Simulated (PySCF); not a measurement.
**Shieldings and the share of exact exchange**

Molecule: `FC[SiH2]CC[SiH3]`, C₃H₁₁FSi₂.

Geometry (Å), atoms numbered from 1 in this order:
```xyz
17

F     2.5594   -2.1591    0.1660
C     2.9546   -0.9002   -0.2520
Si    1.7562    0.3885    0.4695
C    -0.0094   -0.0468   -0.0199
C    -1.0715    0.8820    0.5824
Si   -2.8388    0.4067    0.1152
H     3.9951   -0.7226    0.0735
H     2.9514   -0.8750   -1.3569
H     1.8852    0.3924    1.9595
H     2.1470    1.7391   -0.0490
H    -0.0691   -0.0450   -1.1228
H    -0.1775   -1.0948    0.2846
H    -0.9041    1.9259    0.2640
H    -1.0017    0.8912    1.6844
H    -2.9976    0.4251   -1.3730
H    -3.1468   -0.9744    0.6014
H    -3.8260    1.3589    0.7134
```

GIAO shieldings (ppm, equivalent atoms averaged) in PySCF on the PBE0-D3(BJ)/def2-SVP geometry, basis pcSseg-1, gas phase, non-relativistic:

```csv
functional,exact exchange (%),σ(F1),σ(C2),σ(Si3),σ(Si6)
BLYP,0,453.0,95.0,360.2,388.0
BP86,0,456.9,100.7,370.2,396.8
PBE,0,455.8,101.0,371.0,398.3
B3LYP,20,466.4,101.7,372.2,399.1
PBE0,25,471.0,108.8,385.4,411.7
BHandHLYP,50,481.7,110.1,389.9,415.8
HF,100,499.7,123.0,421.3,445.4
```

**Question.** Fit each shielding as a line in the percentage of exact exchange.

**Answer.** σ(F1) = 456.6 + 0.45 x (rms 2.2 ppm); σ(C2) = 99.1 + 0.24 x (rms 2.5 ppm); σ(Si3) = 366.6 + 0.53 x (rms 4.5 ppm); σ(Si6) = 393.9 + 0.50 x (rms 4.2 ppm). The functionals also differ in their semilocal parts, which the line can't hold; Hartree–Fock has no correlation at all.

**Question.** What does the line predict for mPW1PW91 (25 %), and what does the run give?

**Answer.** σ(F1): 467.9 predicted, 470.6 computed; σ(C2): 105.1 predicted, 107.9 computed; σ(Si3): 379.9 predicted, 383.8 computed; σ(Si6): 406.4 predicted, 409.4 computed ppm.

Wall time of the runs with 17 atoms in the input: HF/pcSseg-1 NMR shielding, 9.5 s; PBE0/pcSseg-1 NMR shielding, 20 s; BHandHLYP/pcSseg-1 NMR shielding, 22 s; BP86/pcSseg-1 NMR shielding, 27 s; B3LYP/pcSseg-1 NMR shielding, 28 s; BLYP/pcSseg-1 NMR shielding, 28 s; mPW1PW91/pcSseg-1 NMR shielding, 35 s. They ran on one thread (processor not recorded). The times give a sense of scale, and aren't a controlled comparison.
